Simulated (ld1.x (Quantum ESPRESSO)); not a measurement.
# What the settings do to the TM potential of polonium

Base potential:

* Element: polonium
* Generator: ld1.x (Quantum ESPRESSO) 7.5
* Type: norm-conserving Troullier–Martins (Kleinman–Bylander form)
* Functional: BLYP
* Relativity: scalar-relativistic
* Frozen core: [Xe] 4f14 5d10
* Valence charge: 6
* Reference configuration: 6s2 6p4
* Partial waves: 6s (bound): rc 1.45 bohr; 6p (bound): rc 2.10 bohr
* Local potential: all-electron potential smoothed inside 1.10 bohr (lloc = -1)
* Core correction: none

Cutoffs, loose and tight: the cutoffs (Ry, on a coarse ladder) from which the occupation-weighted sum of valence levels, in a spherical-Bessel basis at the reference potential, stays within 10 and 1 mRy of its value at 400 Ry. They do not see the model core or the augmentation charge, which bear on the density cutoff. Test errors are all-electron minus pseudo excitation energies from the reference, over the configurations 6s2 6p3; 6s2 6p2; 6s2 6p1; 6s0 6p6; 6s1 6p5; 6s2 6p4.3; 6s1 6p4. A dash means not determined; rows that change the core or the reference have their own tests. The largest error is taken over the tests solved by every variant that gives reliable tests at all: 6s0 6p6; 6s2 6p3; 6s2 6p4.3.

A true bound ghost makes a file unfit for plane-wave use even where its test errors are small: the radial tests pick states by their node count and pass the ghost by. Where a test does run into it, the solver fails or the error is huge.

```tsv
change	outcome	cutoff, loose	cutoff, tight	bound ghosts	largest test error (meV)
base	generated	55 Ry	160 Ry	s, p, d	+233
functional PBE	generated	55 Ry	160 Ry	s, p, d	+120
type ultrasoft; waves now 6s (bound): rcut 1.25, rcutus 1.45 bohr; 6s channel at 0.05 Ry: rcut 1.25, rcutus 1.45 bohr; 6p (bound): rcut 1.85, rcutus 2.10 bohr; 6p channel at 1 Ry: rcut 1.85, rcutus 2.10 bohr; local potential all-electron potential smoothed inside 1.65 bohr (lloc = -1); augmentation PSQ, inside the norm-conserving radii	failed: chargeps: negative rho	–	–	–	–
all radii scaled by about 0.91 (s 1.32, p 1.92 bohr); local potential all-electron potential smoothed inside 1.00 bohr (lloc = -1)	generated	140 Ry	230 Ry	s, p, d	+363
core correction a·sin(br)/r model core inside 1.48 bohr	generated	55 Ry	160 Ry	s, p, d	-139
local potential all-electron potential smoothed inside 2.18 bohr (lloc = -1)	generated	60 Ry	160 Ry	d	+238
core correction a·sin(br)/r model core inside 1.00 bohr	generated	55 Ry	160 Ry	s, p, d	-150
```

(1) What comes out with this change to the base: wave 6s (bound): rc 1.45 bohr becomes 6s (bound): rc 1.34 bohr?

## Answers

(1) outcome: generated; cutoff, loose: 120 Ry; cutoff, tight: 200 Ry; bound ghosts: s, p, d; largest test error (meV): +272.

Time and hardware: 8 timed runs behind this (1 unconverged or failed) lasted 0.17 to 4.7 s of wall time each (median 3.6 s), on one thread (processor not recorded).
